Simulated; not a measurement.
All-electron atom: Cm XXXIX in [Kr] 4d10 4f12 (the NIST ground configuration).

Method: non-relativistic Kohn-Sham, LB94 model potential, spin-polarised, spherical densities, point nucleus; open shells are filled with parallel spins first (spin-orbit coupling, left out, can overturn this in heavy ions); relativity is left out, which matters for an element this heavy; computed with a radial shooting solver on a logarithmic mesh with Libxc functionals.

Energy parts (eV):
| part | energy |
|---|---|
| kinetic | 753148.86 |
| electron-nucleus | -1706348.62 |
| Hartree | 211929.57 |
(The LB94 potential has no energy functional, so no total or exchange-correlation energy is given.)

Orbitals (lengths in bohr, moments of r in powers of bohr; r(max) is where P^2 peaks; r(90%) holds 90 % of the orbital's charge):
| orbital | occ. | eigenvalue (eV) | r(90%) | r(max) | <r^4> |
|---|---|---|---|---|---|
| 1s down | 1 | -111330.8 | 0.0279 | 0.01046 | 2.751e-07 |
| 1s up | 1 | -111330.8 | 0.0279 | 0.01046 | 2.751e-07 |
| 2s down | 1 | -20584.79 | 0.101 | 0.05647 | 0.00004262 |
| 2s up | 1 | -20584.65 | 0.101 | 0.05647 | 0.00004262 |
| 2p down | 3 | -19998.71 | 0.0892 | 0.04366 | 0.00002631 |
| 2p up | 3 | -19998.61 | 0.0892 | 0.04366 | 0.00002631 |
| 3s up | 1 | -6222.261 | 0.236 | 0.1520 | 0.001333 |
| 3s down | 1 | -6221.094 | 0.236 | 0.1520 | 0.001331 |
| 3p up | 3 | -5931.697 | 0.228 | 0.1422 | 0.001148 |
| 3p down | 3 | -5930.752 | 0.228 | 0.1422 | 0.001146 |
| 3d up | 5 | -5388.256 | 0.204 | 0.1105 | 0.0007225 |
| 3d down | 5 | -5387.807 | 0.204 | 0.1105 | 0.0007215 |
| 4s up | 1 | -2494.064 | 0.479 | 0.3265 | 0.02304 |
| 4s down | 1 | -2490.766 | 0.479 | 0.3265 | 0.02308 |
| 4p up | 3 | -2356.867 | 0.480 | 0.3222 | 0.02306 |
| 4p down | 3 | -2353.530 | 0.481 | 0.3222 | 0.02311 |
| 4d up | 5 | -2101.607 | 0.479 | 0.3075 | 0.02232 |
| 4d down | 5 | -2098.179 | 0.480 | 0.3076 | 0.02238 |
| 4f up | 7 | -1751.229 | 0.461 | 0.2542 | 0.01857 |
| 4f down | 5 | -1747.867 | 0.462 | 0.2541 | 0.01862 |

The highest occupied level is 4f down at -1747.9 eV. The density falls to 0.001 e/bohr^3 at r = 1.01 bohr. For comparison, the ionisation energy in NIST's Atomic Spectra Database is 1650 eV (theoretical). In exact Kohn-Sham theory the highest level is minus the ionisation energy, but local and semilocal functionals leave it too shallow, through self-interaction and a potential that decays too fast; potentials with the right tail come closer. The spin density at the nucleus is -0.870 e/bohr^3 (1s 0.016, 2s 0.199, 3s -4.860, 4s 3.774). Summed over all electrons, <r^2> = 3.988 bohr^2, which gives a Langevin (diamagnetic) susceptibility term of -3.16 x 10^-6 cm^3/mol.

Cost: the run behind this took 0.21 s of wall time on one thread (processor not recorded).
